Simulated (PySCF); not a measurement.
**Removing the step error of a finite difference**

System: NO₂, charge -1, singlet, at a GFN2-xTB geometry (a state made from the parent by changing its charge), atoms displaced at random by about 0.03 Å a coordinate. Level: PySCF with HF/cc-pVDZ, gradient. Sums are taken with unrounded values, so a last digit can differ.

Central differences of the energy along x of atom 3 gave a gradient component of -0.075445 Eh/bohr at step 0.05 and -0.068085 Eh/bohr at step 0.2 (atomic units).

Extrapolate to zero step.

The leading error of a symmetric difference goes as h², so A(h) = A0 + c h². Then c = (-0.068085 - (-0.075445))/(0.2² - 0.05²) = 0.196 (atomic units) and A0 = -0.075445 - c × 0.05² = -0.075936 Eh/bohr. The analytic value from the same program and level is -0.075935 Eh/bohr: the smaller step missed it by 0.000490, the extrapolation by -0.000001.
